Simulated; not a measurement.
Values are calculated unless marked as measured or tabulated.
Species: Mn4+. Configuration: [Ar] 3d1 4s2 (not the ground configuration).

Level of theory: Dirac Kohn-Sham, PBE, spin-unpolarised, spherical densities, finite nucleus; open shells fill j = l - 1/2 first; Fermi nuclear charge, rms radius 3.7057 fm (a radial shooting solver on a logarithmic mesh with Libxc functionals).

Energy parts (eV):
| part | energy |
|---|---|
| total | -31364.659 |
| kinetic | 31775.757 |
| electron-nucleus | -73329.319 |
| Hartree | 11532.520 |
| exchange-correlation | -1343.618 |

Orbitals (lengths in bohr, moments of r in powers of bohr; <r^-3> diverges for s and p1/2):
[
 {"orbital": "1s1/2", "occ.": "2", "eigenvalue (eV)": "-6509.044", "<r^-3>": "-", "<r^2>": "0.004990", "<r^4>": "0.00006407", "<1/r>": "24.93"},
 {"orbital": "2s1/2", "occ.": "2", "eigenvalue (eV)": "-828.6252", "<r^-3>": "-", "<r^2>": "0.09205", "<r^4>": "0.01481", "<1/r>": "5.324"},
 {"orbital": "2p1/2", "occ.": "2", "eigenvalue (eV)": "-721.5632", "<r^-3>": "-", "<r^2>": "0.07394", "<r^4>": "0.01116", "<1/r>": "5.264"},
 {"orbital": "2p3/2", "occ.": "4", "eigenvalue (eV)": "-711.1537", "<r^-3>": "408.5", "<r^2>": "0.07558", "<r^4>": "0.01161", "<1/r>": "5.178"},
 {"orbital": "3s1/2", "occ.": "2", "eigenvalue (eV)": "-160.7909", "<r^-3>": "-", "<r^2>": "0.7557", "<r^4>": "0.8907", "<1/r>": "1.749"},
 {"orbital": "3p1/2", "occ.": "2", "eigenvalue (eV)": "-129.3716", "<r^-3>": "-", "<r^2>": "0.8111", "<r^4>": "1.083", "<1/r>": "1.647"},
 {"orbital": "3p3/2", "occ.": "4", "eigenvalue (eV)": "-127.8937", "<r^-3>": "58.37", "<r^2>": "0.8243", "<r^4>": "1.117", "<1/r>": "1.629"},
 {"orbital": "3d3/2", "occ.": "1", "eigenvalue (eV)": "-77.9064", "<r^-3>": "6.381", "<r^2>": "0.9385", "<r^4>": "1.730", "<1/r>": "1.412"},
 {"orbital": "3d5/2", "occ.": "0", "eigenvalue (eV)": "-77.7142", "<r^-3>": "6.295", "<r^2>": "0.9427", "<r^4>": "1.744", "<1/r>": "1.409"},
 {"orbital": "4s1/2", "occ.": "2", "eigenvalue (eV)": "-48.3724", "<r^-3>": "-", "<r^2>": "4.574", "<r^4>": "30.12", "<1/r>": "0.6691"}
]

The highest occupied level is 4s1/2 at -48.372 eV. The configuration is held as typed, so some empty levels lie below it. Summed over all electrons, <r^2> = 17.16 bohr^2, which gives a Langevin (diamagnetic) susceptibility term of -13.6 x 10^-6 cm^3/mol. The density falls to 0.001 e/bohr^3 at r = 3.42 bohr.

The run behind this took 0.08 s of wall time on one thread of Intel Xeon Platinum 8375C. The host was shared with other jobs, which can slow a run.
